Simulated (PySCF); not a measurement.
F₄H₂OSi, the water adduct of SiF₄, neutral, multiplicity 1. Atoms are numbered in the order given.

```xyz
8

Si    -0.2638     0.0115     0.0000
F     -0.1087     1.6004     0.0000
F      0.0901    -0.7547     1.3725
F      0.0901    -0.7547    -1.3725
F     -1.8642    -0.1453     0.0000
O      1.9160     0.1273     0.0000
H      2.2498    -0.3459     0.7735
H      2.2498    -0.3459    -0.7735
```

Geometry optimised at PBE0-D3(BJ)/def2-SVP. The values are those of a single conformer.

Computed with PBE/def2-TZVP (PySCF).

ESP charges are fitted to the potential on shells at 1.4 to 2.0 van der Waals radii. Atomic charges (e):

```tsv
atom	Mulliken	Löwdin	IAO	meta-Löwdin	ESP fit
Si1	0.91	-0.45	1.88	1.74	0.98
F2	-0.24	0.06	-0.50	-0.46	-0.24
F3	-0.27	0.03	-0.52	-0.48	-0.29
F4	-0.27	0.03	-0.52	-0.48	-0.29
F5	-0.30	0.03	-0.52	-0.48	-0.32
O6	-0.51	-0.06	-0.60	-0.57	-0.66
H7	0.35	0.18	0.39	0.37	0.41
H8	0.35	0.18	0.39	0.37	0.41
```

Task: Give the Mayer and Wiberg (Löwdin basis) orders of the bonds. (Estimate from the structure and the level; the computed values follow.)

Result: 
```tsv
bond	Mayer	Wiberg
Si1–F2	1.19	1.75
Si1–F3	1.12	1.68
Si1–F4	1.12	1.68
Si1–F5	1.19	1.72
Si1–O6	0.38	0.54
O6–H7	0.87	1.04
O6–H8	0.87	1.04
```
